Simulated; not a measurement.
Consider the formal exchange of groups at the Si–N bond: `C[SiH](N)O[SiH3]` + `N=C(O)S` → `C[SiH](S)O[SiH3]` + `N=C(N)O`.

Program: an electronic-structure code. Geometries: PBE0-D4/def2-TZVP. ΔE: electronic, gas phase. CCSD(T)/CBS is the MP2 limit (def2-TZVPP, def2-QZVPP) plus CCSD(T) − MP2 in def2-TZVPP, frozen cores. DFT in def2-TZVPP. Each species was taken in one conformer, which may not be the lowest.

Question: Is it downhill or uphill in electronic energy at CCSD(T)/CBS, and by how much? (An estimate is asked.)

Answer: The calculation gave: Downhill: ΔE = -19.4 kJ/mol.

Question: What do these levels give: PBE-D4, ωB97X-V, B2PLYP, PBE, r2SCAN, MP2/def2-TZVPP, CCSD/def2-TZVPP, HF/def2-QZVPP, MP2/def2-QZVPP, SCS-MP2/def2-QZVPP, MP2/CBS(def2), CCSD/CBS(def2)? (Estimate.)

Answer: the program gave: PBE-D4 -25.1, ωB97X-V -25.8, B2PLYP -18.7, PBE -24.1, r2SCAN -23.6, MP2/def2-TZVPP -19.2, CCSD/def2-TZVPP -21.0, HF/def2-QZVPP -28.3, MP2/def2-QZVPP -18.9, SCS-MP2/def2-QZVPP -17.2, MP2/CBS(def2) -19.2, CCSD/CBS(def2) -21.1 kJ/mol.

Largest T1 diagnostic among the species: 0.014.

From PBE to PBE0 (25 % exact exchange), in def2-TZVPP and without D4, ΔE moves by −4.7 kJ/mol. In def2-TZVPP, CCSD(T) changes the Hartree–Fock value by +9.9 kJ/mol (the triples alone add +1.7 kJ/mol) and MP2 changes it by +10.1 kJ/mol.

Wall times of runs on species here (7 to 14 atoms): PBE0-D4/def2-TZVPP single point (4 runs), 1.9 to 6.5 s each on 2 to 4 threads, plus one NVIDIA H100 GPU for one of the runs; PBE0-D4/def2-TZVP vibrational analysis (2 runs), 64 to 88 s each on 2 threads. They ran on various AMD EPYC and Arm Neoverse processors. The hosts and some GPUs were shared, and the program was a development build.
